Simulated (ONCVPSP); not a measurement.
# Pseudopotential generation for Ce (Z = 58): ONCV, PBEsol, fully relativistic.

The input file (ONCVPSP 4.0.1):

```
# ATOM AND REFERENCE CONFIGURATION
# atsym  z   nc   nv     iexc    psfile
  Ce 58.00   11    3  -116133      upf
#
#   n    l    f
    1    0    2.00
    2    0    2.00
    2    1    6.00
    3    0    2.00
    3    1    6.00
    3    2   10.00
    4    0    2.00
    4    1    6.00
    4    2   10.00
    5    0    2.00
    5    1    6.00
    4    3    1.00
    5    2    1.00
    6    0    1.50
#
# PSEUDOPOTENTIAL AND OPTIMIZATION
# lmax
    3
#
#   l,   rc,      ep,       ncon, nbas, qcut
    0    2.95    0.00    3    6    2.30
    1    2.75    0.37    4    8    2.70
    2    3.40    0.00    3    8    5.60
    3    1.55    0.00    4    8   10.50
#
# LOCAL POTENTIAL
# lloc, lpopt,  rc(5),   dvloc0
    4    4    1.15    2.00
#
# VANDERBILT-KLEINMAN-BYLANDER PROJECTORs
# l, nproj, debl
    0    2    0.90
    1    3    2.90
    2    2    1.80
    3    2    2.60
#
# MODEL CORE CHARGE
# icmod, fcfact, rcfact
    3    1.75    1.60
#
# LOG DERIVATIVE ANALYSIS
# epsh1, epsh2, depsh
   -2.00    5.00    0.02
#
# OUTPUT GRID
# rlmax, drl
    6.00    0.01
#
# TEST CONFIGURATIONS
# ncnf
    4
# nvcnf
#   n    l    f
    3
    4    3    1.00
    5    2    1.00
    6    0    2.00
#
    3
    4    3    1.00
    5    2    1.00
    6    0    1.00
#
    3
    4    3    1.00
    5    2    1.00
    6    0    0.00
#
    3
    4    3    1.00
    5    2    0.00
    6    0    2.00
#
```

Command:

```bash
oncvpspr.x < Ce.dat > Ce.out
```

Output (shortened: citation, most of the input echo, consistency checks and plot data are left out):

```
[... start of the log left out ...]

    Fraction of norm inside rc  0.278587
    Optimizing pswf for qcut=   2.30 a_B^-1,  ecut=   2.65 Ha
    Residual kinetic energy error=  2.68D-03 Ha

    Energy error per electron        Cutoff
         Ha          eV             Ha
         0.01000     0.27211        2.38
         0.00100     0.02721        3.04
         0.00010     0.00272        7.58
         0.00001     0.00027       20.39

   Wellstate for l =  1  n =  7 kap= -2
     eigenvalue =   0.3700
     asymptotic potential =   0.8700
     half-point radius =  7.3991

   Wellstate for l =  1  n =  9 kap= -2
     eigenvalue =   3.2700
     asymptotic potential =   3.7700
     half-point radius =  5.0816

   Wellstate for l =  1  n = 10 kap= -2
     eigenvalue =   6.1700
     asymptotic potential =   6.6700
     half-point radius =  4.5541

Calculating optimized projector #   1

 for l=   1

    Fraction of norm inside rc  0.105390
    Optimizing pswf for qcut=   2.70 a_B^-1,  ecut=   3.65 Ha
    Residual kinetic energy error=  6.00D-03 Ha
 ERROR pspot:  first pseudo wave function has node,          program will stop
 ERROR pspot: try changing psp parameters for this l
```

The run stopped because the optimised pseudo-wave of the first projector has a node, so the radial equation cannot be inverted for a potential.

The run took about 0.93 s on one core of a shared server CPU.
